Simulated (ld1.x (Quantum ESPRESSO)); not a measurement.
An odd input for ld1.x (Quantum ESPRESSO) 7.5 (Pu (Z = 94))

Command:

```bash
ld1.x < Pu.in > Pu.out
```

Input:

```
&input
   title='Pu', zed=94., rel=1, dft='PZ', iswitch=3,
   config='[Rn] 5f6 6d0 7s2 7p0',
   nld=4, rlderiv=2.85, eminld=-6.0, emaxld=5.0, deld=0.02
 /
 &inputp
   pseudotype=3, tm=.true., lloc=-1, rcloc=2.30,
   nlcc=.true., rcore=1.25,
   file_pseudopw='Pu.UPF', file_wfcaegen='ae.wfc', file_wfcncgen='nc.wfc', file_beta='beta', file_chi='chi', file_wfcusgen='us.wfc'
 /
8
6S  1  0   2.00   0.00  1.80  1.95  0.0
7S  2  0   2.00   0.00  1.80  1.95  0.0
6P  2  1   6.00   0.30  2.40  2.60  0.0
7P  3  1   0.00   0.00  2.40  2.60  0.0
6D  3  2   0.00   0.00  1.80  2.50  0.0
6D  3  2   0.00   0.55  1.80  2.50  0.0
5F  4  3   6.00   0.00  1.25  1.55  0.0
5F  4  3   0.00   2.65  1.25  1.55  0.0
 &test
   configts(1)='5f6 6s2 6p6 6d0 7s2 7p0'
 /
```

Output:

```
Program LD1 v.7.5

 %%%%%%%%%%%%%%%%%%%%%%%%%%%%%%%%%%%%%%%%%%%%%%%%%%%%%%%%%%%%%%%%%%%%%%%%%%%%%%
     Error in routine ld1_readin (1):
     unbound states must be empty
 %%%%%%%%%%%%%%%%%%%%%%%%%%%%%%%%%%%%%%%%%%%%%%%%%%%%%%%%%%%%%%%%%%%%%%%%%%%%%%

     stopping ...
```

Q: This input was made by a single change from one that runs to its end. What was changed?

A: The change: an energy typed for the occupied state 6P. The program refuses the input: "ld1_readin: unbound states must be empty".
